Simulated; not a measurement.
Exchange energies: the exact (Fock) value of the Kohn-Sham orbitals and density-functional approximations, in hartree. Species: No74+ [Ar] 3d10; B4+ 1s1; Am2+ [Rn] 5f7; V16+ [He] 2s2 2p3; Ho31+ [Kr]. Method: non-relativistic Kohn-Sham, PBE, spin-polarised, spherical densities, point nucleus; computed with a radial shooting solver on a logarithmic mesh with Libxc functionals. Every spin shell is full or empty, so the densities are truly spherical. Functionals are evaluated on that one density, not self-consistently.

[
 {"functional": "exact", "No74+": "-315.407", "B4+": "-1.55628", "Am2+": "-454.567", "V16+": "-27.2028", "Ho31+": "-212.691"},
 {"functional": "LDA", "No74+": "-298.65", "B4+": "-1.3355", "Am2+": "-438.57", "V16+": "-24.573", "Ho31+": "-202.28"},
 {"functional": "B88", "No74+": "-314.62", "B4+": "-1.5439", "Am2+": "-454.83", "V16+": "-27.123", "Ho31+": "-212.78"},
 {"functional": "revPBE", "No74+": "-313.73", "B4+": "-1.5478", "Am2+": "-453.38", "V16+": "-27.127", "Ho31+": "-212.11"},
 {"functional": "PW91", "No74+": "-314.30", "B4+": "-1.5297", "Am2+": "-454.74", "V16+": "-27.037", "Ho31+": "-212.65"},
 {"functional": "OPTX", "No74+": "-319.13", "B4+": "-1.5478", "Am2+": "-464.09", "V16+": "-27.194", "Ho31+": "-215.48"},
 {"functional": "WC", "No74+": "-311.55", "B4+": "-1.4945", "Am2+": "-451.94", "V16+": "-26.577", "Ho31+": "-210.84"},
 {"functional": "B86b", "No74+": "-314.37", "B4+": "-1.5398", "Am2+": "-454.50", "V16+": "-27.122", "Ho31+": "-212.67"},
 {"functional": "G96", "No74+": "-315.86", "B4+": "-1.5509", "Am2+": "-456.73", "V16+": "-27.173", "Ho31+": "-213.53"},
 {"functional": "EV93", "No74+": "-314.33", "B4+": "-1.6156", "Am2+": "-452.05", "V16+": "-27.734", "Ho31+": "-212.18"},
 {"functional": "TPSS", "No74+": "-313.49", "B4+": "-1.5570", "Am2+": "-452.44", "V16+": "-27.224", "Ho31+": "-212.00"},
 {"functional": "revTPSS", "No74+": "-311.61", "B4+": "-1.5568", "Am2+": "-450.53", "V16+": "-27.074", "Ho31+": "-210.68"},
 {"functional": "SCAN", "No74+": "-315.33", "B4+": "-1.5570", "Am2+": "-454.63", "V16+": "-27.207", "Ho31+": "-212.99"},
 {"functional": "r2SCAN", "No74+": "-314.59", "B4+": "-1.5570", "Am2+": "-453.57", "V16+": "-27.147", "Ho31+": "-212.37"}
]

Cost: 5 timed runs behind this took 0.05 to 0.3 s of wall time each (median 0.12 s), on one thread (processor not recorded).
